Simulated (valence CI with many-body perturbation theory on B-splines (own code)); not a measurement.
Results of a calculation; reference values are marked as such.
## Cf84+: what the settings do

Level of theory: valence CI with perturbative core correlation (CI+MBPT): four valence electrons over a frozen Dirac-Fock core [Ne], a basis of 6 s, 6 p, 5 d, 3 f, 1 g functions for each j, with the one-electron correlation potential Σ1 (screened to all orders), the two-electron term Σ2, the three-electron term Σ3, Breit, model QED; selected single and double excitations, second order for the rest, scaled by the run's own slope (own B-spline code, finite nucleus).

The last digits are not significant, and no measured levels were compared; by estimate large intervals hold to a few tenths of a per cent, small ones and those within an open d or f shell to about a per cent.

The reference run has the lowest level (3s^2 3p1/2^2) J=0 and an ionisation energy of 13450.1 eV. Its largest variational space holds 9981 state functions.

Levels are named by their leading jj configuration (3d3/2^4 stands for four electrons in 3d with j = 3/2), which in mixed levels can hold well under half, so a name can repeat and another be missing.

Reference levels: (3s^2 3p1/2 3p3/2) J=1 11534500, (3s^2 3p1/2 3p3/2) J=2 11631800, (3s 3p1/2^2 3p3/2) J=2 13742900, (3s 3p1/2^2 3p3/2) J=1 13999000, (3s^2 3p1/2 3d3/2) J=2 14071300, (3s^2 3p1/2 3d3/2) J=1 14674700, (3s 3p1/2^2 3d3/2) J=1 16336500, (3s 3p1/2^2 3d3/2) J=2 16428000, (3s^2 3p1/2 3d5/2) J=2 16697900, (3s^2 3p1/2 3d5/2) J=3 16727100, (3s 3p1/2^2 3d5/2) J=3 18911200, (3s 3p1/2^2 3d5/2) J=2 19080900 cm⁻¹.

(1) Rank these changes by the mean size of the shift of these levels, smallest first.
A. screening of Σ1 on → off
B. QED terms on → off
C. highest l with Σ1, explicit Σ2 and valence Breit (higher l get mean screening factors) 3 → 0

Results:

(1) A (29 cm⁻¹), C (11000 cm⁻¹), B (64000 cm⁻¹).

Time and hardware: 4 timed runs behind this needed 8.3 to 14 s of wall time each, on one thread of Arm Neoverse V1. The hosts were shared with other jobs, which can slow a run.
